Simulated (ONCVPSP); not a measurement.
## LDA (Perdew-Zunger) ONCV dataset for Am (Z = 95), scalar-relativistic all-electron reference.

| Quantity | Value |
| --- | --- |
| Element | Am (Z = 95) |
| Generator | ONCVPSP 4.0.1 |
| Type | optimised norm-conserving Vanderbilt (ONCV) |
| Functional | LDA (Perdew-Zunger) |
| Relativity | scalar-relativistic |
| Frozen core | [Xe] 4f14 |
| Valence charge | 27 |
| Reference configuration | 5d10 5f6 6s2 6p6 (charge +3) |
| Partial waves | 6s: rc 2.40 bohr, ncon 3, nbas 7, qcut 6.1 1/bohr, 2 projectors, debl 0.3 Ha; 6p: rc 2.55 bohr, ncon 4, nbas 7, qcut 4.2 1/bohr, 3 projectors, debl 2.6 Ha; 5d: rc 1.20 bohr, ncon 4, nbas 9, qcut 11.4 1/bohr, 1 projector; 5f: rc 1.60 bohr, ncon 3, nbas 8, qcut 8.9 1/bohr, 2 projectors, debl 1 Ha |
| Local potential | polynomial inside 0.75 bohr (lpopt 5, dvloc0 0 Ha) |
| Core correction | Teter function, fcfact 4, rcfact 1.1 |

In the s channel the program set the typed energies aside and used -2.870, 0.050 Ha. In the p channel the program set the typed energies aside and used -1.800, 0.050, 2.650 Ha. In the f channel the program set the typed energies aside and used -1.095, 0.250 Ha.

All-electron outer shells of the reference configuration (LDA (Perdew-Zunger), scalar-relativistic, ld1.x):

```json
{"shell": "6s", "level (eV)": "-78.09", "outermost node (bohr)": "0.73", "outermost maximum (bohr)": "1.26"}
{"shell": "6p", "level (eV)": "-48.97", "outermost node (bohr)": "0.83", "outermost maximum (bohr)": "1.50"}
{"shell": "5f", "level (eV)": "-29.80", "outermost node (bohr)": "0.41", "outermost maximum (bohr)": "0.95"}
```

(1) Estimate the cutoffs (Ha) at which the residual kinetic energy of the hardest occupied pseudo-wave falls to 1 and 0.1 mHa per electron.

(2) What does a ghost test show?

(3) Which valence shell sets the plane-wave cutoff?

## Answers

(1) 50 Ha and 57 Ha.

(2) Ghosts flagged at negative energy: s at -826.7 eV, p at -346.7 eV, s at -24.3 eV; GHOST(+) flagged for p at 208.0 eV. A true bound ghost makes a file unfit for plane-wave use.

(3) 5d: 50 Ha for 1 mHa per electron, against 36 Ha for 5f.

Its largest configuration-test error is +34 meV (5d10 5f7 6s2 6p6). 3 of 4 tests not solved or not reliable.

Time and hardware: the ONCVPSP run behind this took 5.8 s (wall time) on one thread (processor not recorded).
